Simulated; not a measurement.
Reactions of CH$_{7}$ClO$_{2}$Si$_{2}$, SMILES `C[SiH](O)[SiH](O)Cl`.

Computed with an electronic-structure code on PBE0-D4/def2-TZVP structures; ΔE is electronic, products minus reactants. CCSD(T)/CBS adds triple-zeta CCSD(T) − MP2 to the extrapolated MP2 energy (def2 sets, frozen cores). This one scheme is used for every species. Functionals use def2-TZVPP. For Br outer-core shells are correlated without core-valence functions, which leaves a few kJ/mol of doubt a bond. Scalar relativity is left out up to krypton. One conformer a species, not always the lowest.

| reaction | ωB97M-V (kJ/mol) | HF/CBS(def2) (kJ/mol) | CCSD/CBS(def2) (kJ/mol) | CCSD(T)/CBS(def2) (kJ/mol) |
| --- | --- | --- | --- | --- |
| `C[Si@@H](O)[Si@H](O)Cl` + `[Br][AlH][Br]` → `C[SiH2][SiH](O)Cl` + `[OH][Al]([Br])[Br]` | -49 | -47 | -51 | -51 |
| `C[Si@@H](O)[Si@H](O)Cl` + `O[Si](Cl)(Cl)O[SiH3]` → `C[SiH](O)O[SiH3]` + `O[SiH](Cl)[Si](O)(Cl)Cl` | -12 | -5 | -9 | -10 |
| `C[Si@@H](O)[Si@H](O)Cl` + `N[SiH](O)F` → `O[Si@H](F)N[Si@H](O)Cl` + `C[SiH2]O` | -102 | -111 | -99 | -98 |
| `C[Si@@H](O)[Si@H](O)Cl` + `C=CCCC=C` → `C=C[Si@H](O)[Si@@H](O)Cl` + `C=CCCC` | 11 | 7 | 9 | 10 |

Largest T1 diagnostic: 0.012, for `C=C[Si@H](O)[Si@@H](O)Cl`.

Wall-clock times of runs on species here: PBE0-D4/def2-TZVP vibrational analysis (6 runs), 33 s to 3.2 min each. They ran on 2 to 4 threads of AMD EPYC 7R13 or Arm Neoverse V2 (where recorded), plus one NVIDIA H100 GPU for one of the runs. Some shared hosts and GPUs; development build.
